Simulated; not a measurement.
Input (RI-MP2/def2-QZVPPD):
A basis named .json is the Basis Set Exchange file of that set.

Input:
```yaml
crystal:
  periodic: [false, false, false]
  atoms:
    - {symbol: Mo, position_ang: [0.04057391, 0.00758970, 0.01736898]}
    - {symbol: H, position_ang: [-0.63584112, -1.52723350, -0.27210965]}
    - {symbol: H, position_ang: [-1.06826297, 1.20846624, -0.45738752]}
basis:
  gaussian:
    orbitals: def2-QZVPPD.json
    fitting: {mean_field: def2-universal-jkfit, correlation: def2-QZVPPD-RIFIT.json}
total_charge: 1
magnetization: {spin_polarized: true, initial_magnetization: 3}
correlation: {method: mp2, electrons: outside_noble_gas}
```

Output:

```
Functional definition: HF
integrals: 0.07 GiB planned
291 factors; integrals over basis functions are off by at most 2.3e0 eV
382 factors; integrals over basis functions are off by at most 1.9e0 eV
mean field: 0.25 GiB planned
mean field evaluation 1: about -1858.9062 eV, gradient 1.7e1 eV
mean field evaluation 2: about -1860.0949 eV, gradient 5.6e0 eV
mean field evaluation 4: about -1860.4035 eV, gradient 1.3e0 eV
mean field evaluation 8: about -1860.7072 eV, gradient 4.8e-1 eV
mean field evaluation 16: about -1860.1869 eV, gradient 1.1e0 eV
mean field evaluation 32: about -1860.7539 eV, gradient 2.1e-6 eV
mean field evaluation 64: about -1860.7274 eV, gradient 2.4e0 eV
mean field evaluation 96: about -1860.4081 eV, gradient 1.3e0 eV
mean field -1860.75390481 eV, -68.3814447374 hartree, gradient 1.4e-6 eV, S^2 3.957348; 17 other end points of the search recorded, 0 dependent functions left out
4 core orbitals not correlated
reference -1860.75390481 eV, -68.3814447374 hartree; 5, 2 occupied and 138, 141 virtual orbitals, 382 factors
second order -3.51496217 eV of doubles, -0.00000000 eV of singles
Total energy: -1864.26886697 eV, -68.5106172144 hartree
```

This state (charge 1, quartet) is run at the relaxed geometry of the species with charge 0 and multiplicity 3.

The determinant is spin-contaminated: <S^2> is 3.96 against 3.75 for a pure state.
